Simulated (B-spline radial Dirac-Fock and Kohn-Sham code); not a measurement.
**2s emission of Cf³⁺**

System: Cf³⁺ in the configuration [Rn] 5f9.

Input file task.json (cfg lists n, l and occupation; rrms is the nuclear radius in fm):

```json
{"items": [{
  "Z": 98,
  "q": 3,
  "cfg": [[1, 0, 2], [2, 0, 2], [2, 1, 6], [3, 0, 2], [3, 1, 6], [3, 2, 10], [4, 0, 2], [4, 1, 6], [4, 2, 10], [4, 3, 14], [5, 0, 2], [5, 1, 6], [5, 2, 10], [5, 3, 9], [6, 0, 2], [6, 1, 6]],
  "A": 251,
  "rrms": 5.8435,
  "do": ["binding", "quiet", "decay"],
  "holes": ["K", "L1", "L2", "L3", "M1", "M2", "M3", "M4", "M5", "N1", "N2", "N3", "N4", "N5", "N6", "N7"]
}]}
```

Run with: `python xray_run.py task.json out`

Level of theory: one-electron (LDA, Dirac) transition rates at Dirac-Fock energies; a radial atomic solver.

```
 line  multipole  energy (eV)  width (meV)  share (%)
L1-L3         E1       6113.9          266       7.82
L1-M2         E1      19665.0         1220       35.9
L1-M3         E1      20893.2          895       26.3
L1-M4         E2      21533.3         64.8       1.90
L1-M5         E2      21770.1         96.0       2.82
L1-N2         E1      24389.4          336       9.87
L1-N3         E1      24722.5          293       8.59
L1-N4         E2      25023.4         11.4      0.336
L1-N5         E2      25083.2         18.5      0.542
L1-O2         E1      25677.2         88.0       2.58
L1-O3         E1      25760.5         78.2       2.29
L1-O4         E2      25879.1         2.29     0.0671
L1-O5         E2      25891.7         3.74      0.110
L1-P2         E1      25988.5         16.0      0.469
L1-P3         E1      26003.1         13.1      0.386
```

The listed lines hold 100.0 % of the radiative rate. The radiative width is 3.41 eV in the length form and 3.44 eV in the velocity form; the two differ because the transition energies are not eigenvalue differences of the potential that gave the orbitals.

Values without a named source are computed, but for edge energies of neutral atoms, which are taken from tables.
